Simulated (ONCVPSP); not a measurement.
## How hard is this Hf (Z = 72) ONCV potential?

Hf, optimised norm-conserving Vanderbilt (ONCV), made with ONCVPSP 4.0.1 (LDA (Perdew-Zunger), fully relativistic). Core [Kr] 4d10 4f14, reference 5s2 5p6 5d2 6s2. Waves: 5s+6s: rc 2.20 bohr, ncon 4, nbas 9, qcut 6.2 1/bohr, 2 projectors; 5p: rc 1.40 bohr, ncon 5, nbas 9, qcut 5.6 1/bohr, 2 projectors, debl 1.7 Ha; 5d: rc 1.85 bohr, ncon 4, nbas 7, qcut 5.9 1/bohr, 2 projectors, debl 0.9 Ha. Local part: polynomial inside 1.10 bohr (lpopt 5, dvloc0 0 Ha). Core correction: none.

Open shells are filled in proportion to 2j + 1.

Task: For each optimised wave give the share of its norm inside rc, the residual kinetic energy above qcut (Ha) and the cutoffs (Ha) for errors of 10, 1, 0.1 and 0.01 mHa per electron.

Result:

```
               wave  norm inside rc  residual KE  10 mHa  1 mHa  0.1 mHa  0.01 mHa
                 5s           0.988      1.1e-07     4.2   10.1     13.3      15.6
                 6s           0.134      6.0e-07     3.6   10.3     13.9      16.4
           5p j=3/2           0.570      1.4e-02    17.4  105.8    130.8     144.8
p projector 2 j=3/2           0.102      5.4e-03    12.3   33.4    110.8     170.9
           5p j=1/2           0.665      1.4e-02    18.3  111.3    133.7     147.4
p projector 2 j=1/2           0.095      5.1e-03     8.7   32.3     96.0     164.6
           5d j=5/2           0.339      5.1e-06     8.6   11.8     14.6      16.8
d projector 2 j=5/2           0.201      8.7e-06     9.3   12.5     15.2      17.3
           5d j=3/2           0.375      1.3e-05     9.2   12.6     15.3      17.9
d projector 2 j=3/2           0.199      2.0e-05     9.8   13.0     15.8      18.5
```

The occupied waves need 111 Ha and 134 Ha for 1 and 0.1 mHa. Note: no bound ghost flagged; GHOST(+) flagged for s at 17.2 eV, p3/2 at 269.0 eV. 1 of 4 tests not solved or not reliable.

Timing: the ONCVPSP run behind this needed 9.6 s of wall time on one thread (processor not recorded).
